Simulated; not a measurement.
`CC(C)O[Si]OC(C)C` + `F[SiH2]Cl` → `CC(C)O[SiH]` + `CC(C)O[SiH](F)Cl`  (redistribution)

Program: an electronic-structure code. Geometries: PBE0-D4/def2-TZVP. ΔE: electronic, gas phase. CCSD(T)/CBS adds triple-zeta CCSD(T) − MP2 to the extrapolated MP2 energy (def2 sets, frozen cores). This one scheme is used for every species. DFT in def2-TZVPP. B3LYP here is the variant with VWN-RPA as its local correlation; programs differ in this. One conformer a species, not always the lowest.

```csv
level,ΔE (kcal/mol),difference from CCSD(T)/CBS
r2SCAN-D4,7.1,0.6
B3LYP-D4,7.8,1.3
ωB97X-V,7.0,0.5
ωB97M-V,7.3,0.8
B3LYP,7.0,0.5
MP2/def2-TZVPP,7.5,1.0
SCS-MP2/def2-TZVPP,6.8,0.3
HF/def2-QZVPP,4.4,-2.1
SCS-MP2/def2-QZVPP,6.8,0.3
MP2/CBS(def2),7.5,1.0
CCSD(T)/CBS,6.5,0
```

Largest T1 diagnostic among the species: 0.014.

In def2-TZVPP, CCSD(T) changes the Hartree–Fock value by +2.1 kcal/mol (the triples alone add +0.5 kcal/mol) and MP2 changes it by +3.1 kcal/mol. From PBE to PBE0 (25 % exact exchange), in def2-TZVPP and without D4, ΔE moves by −0.8 kcal/mol. The D4 term adds +0.8 kcal/mol with B3LYP and +0.7 kcal/mol with PBE0; it sums over pairs of atoms, weighted by their polarisabilities, and B3LYP, whose exchange is more repulsive, gets the larger term.

CCSD(T)/CBS has its own doubt, a few kJ/mol and more with outer-core shells, so smaller differences from it don't rank the levels.

Wall times of runs on species here (5 to 23 atoms): PBE0-D4/def2-TZVPP single point (4 runs), 2.5 to 3.6 s each on 2 to 4 threads, plus one NVIDIA H100 GPU for 2 of the runs; PBE0-D4/def2-TZVP vibrational analysis (2 runs), 21 s to 3.2 min each on 2 to 4 threads. They ran on AMD EPYC 7R13 or Arm Neoverse V1. The hosts and some GPUs were shared with other jobs. The program was a development build.
